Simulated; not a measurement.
Spin states of Ge(Me)4, started from a rough parent molecule geometry. Each multiplicity (1, 3) was relaxed separately from this start (or a copy with other small noise):

```xyz
17

C     -0.1764    -1.0638    -1.6614
Ge     0.0242     0.0145     0.0000
C     -0.0862     1.9112    -0.4407
C     -1.4903    -0.4441     1.2385
C      1.7302    -0.4484     0.8088
H     -1.1840    -0.9016    -2.1180
H     -0.1639    -2.1670    -1.4560
H      0.5400    -0.8412    -2.3829
H      0.2916     2.5600     0.4416
H     -1.0799     2.2545    -0.6227
H      0.5727     2.1861    -1.2650
H     -2.4357    -0.1968     0.8150
H     -1.4394    -1.5172     1.4983
H     -1.3986     0.1326     2.2038
H      1.8540    -1.4668     1.0442
H      2.5623    -0.1633     0.1413
H      1.8793     0.1514     1.7554
```

Charge 0. Energies are electronic, without zero-point terms. Runs at multiplicity 5 are not shown (unconverged, doubtful or too high), so this orders the listed states alone. The multiplicity alone is fixed; the spatial state is the one that the search reached.

Results with PBE0/def2-TZVP (unrestricted):

| state | ΔE (kcal/mol) | <S²> | point group | bonding | Hessian |
|---|---|---|---|---|---|
| singlet | 0.0 | 0.00 | Td | same bonds, tetrahedral | minimum |
| triplet | 80.9 | 2.01 | C1 | complex of C3H9Ge + CH3 (closest contact H···H 3.2 Å), [CH3].[CH3][Ge]([CH3])[CH3] | very flat minimum (lowest mode 6 cm⁻¹; its symmetry is not resolved) |

- singlet: distances Ge2–C1 1.961 Å, Ge2–C3 1.961 Å, Ge2–C4 1.961 Å, Ge2–C5 1.961 Å; angles at Ge2 109, 109, 109, 109, 109, 109°.
- triplet: distances Ge2–C3 1.968 Å, Ge2–C4 1.968 Å, Ge2–C5 1.968 Å; angles at Ge2 110, 110, 110°.

triplet: Which piece holds the spin is not read from the run.
triplet: Distances between the pieces and their soft modes are only loosely converged.
